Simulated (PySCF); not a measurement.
Computed at ωB97X-D3(BJ)/ma-def2-TZVP // PBE0-D3(BJ)/def2-SVP with PySCF (density fitting, grid level 2). Zero-point energies come from unscaled PBE0-D3(BJ)/def2-SVP harmonic frequencies.

Problem. Rank by ionisation energy (adiabatic, 0 K with zero-point energy, eV), lowest first.
A. methylene fluoride, `FCF` (CH2F2)
B. chlorodimethylborane, `CB(C)Cl` (C2H6BCl)
C. trichlorosilane, `Cl[SiH](Cl)Cl` (Cl3HSi)
D. `C#CC(=C)C` (C5H6)
E. hydrogen fluoride, `F` (HF)
F. 1,3-butadiyne, `C#CC#C` (C4H2)

Solution. D (8.97), F (9.98), B (10.37), C (11.57), A (12.51), E (16.02).

Others at the same level:
| molecule | ionisation energy (adiabatic, 0 K with zero-point energy, eV) |
| --- | --- |
| `C=P(C)(C)C` (C4H11P) | 6.36 |
| `CN=P(C)(C)C` (C4H12NP) | 7.11 |
| pyrrolidine, `C1CCNC1` (C4H9N) | 7.90 |
| 3,3,3-trifluoropropylamine, `NCCC(F)(F)F` (C3H6F3N) | 9.10 |
| `C[Si](C)(C)C#P` (C4H9PSi) | 9.49 |
| borane, `B` (BH3) | 12.00 |

Notes. `C[Si](C)(C)C#P` (C4H9PSi): C1 and C3 are equivalent in the parent, but the relaxed radical cation is symmetry-broken (C3v to Cs), as a Jahn-Teller-type distortion or an artefact of the method; its spin populations, distances and adiabatic value belong to that structure.

Run times: 12 timed runs behind this (inputs of 2 to 18 atoms) took 4.9 s to 34 min of wall time each (median 9.5 min), on one thread of various AMD EPYC, Arm Neoverse and Intel Xeon processors. The hosts were shared with other jobs, which can slow a run.
